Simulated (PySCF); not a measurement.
Quadrupole couplings in (H2In-mu-OMe)2

Geometry:
```tsv
atom	x (Å)	y (Å)	z (Å)
In1	1.314	-0.511	1.068
H2	2.032	1.030	1.354
H3	1.645	-2.118	1.573
O4	-0.836	-0.230	1.135
C5	-1.482	0.682	1.981
In6	-1.381	-0.581	-0.936
H7	-1.921	-2.205	-1.065
H8	-1.896	0.937	-1.572
O9	0.787	-0.586	-1.036
C10	1.518	0.039	-2.057
H11	-2.031	0.163	2.787
H12	-2.208	1.306	1.428
H13	-0.763	1.375	2.457
H14	1.934	-0.703	-2.763
H15	2.363	0.624	-1.650
H16	0.892	0.742	-2.637
```

Level of theory for the field gradients with picture change: PBE0/pcSseg-1 (x2c-TZVPall-2c with s functions decontracted on In), 2c X2C, spin–orbit coupling included (SNSO), gas phase, finite nuclei, PBE0-D3(BJ)/def2-SVP geometry (PySCF integrals, density fitting).

Quadrupole moments (barn): 115In 0.77, 17O -0.02558.

**Question.** Give Vzz, the asymmetry η and eQq/h.

**Answer.** 
```
nucleus    atoms  Vzz (au)     η  eQq/h (MHz)
  115In  In1/In6    -4.357  0.65       -788.3
    17O    O4/O9     1.641  0.77        -9.87
```

**Question.** What do the heavy atoms' gradients become without picture change?

**Answer.** 
```json
{"atoms": "In1/In6", "with picture change": "-4.357", "without": "-4.821"}
```

Vzz in au. Without picture change the untransformed operator acts on decoupled orbitals, whose amplitude near the nucleus is too large.

Timing: the PySCF run behind this (16 atoms in its input) needed 8.9 min of wall time on one thread of Arm Neoverse V1, with a peak memory of 2.2 GiB. The host was shared with other jobs.
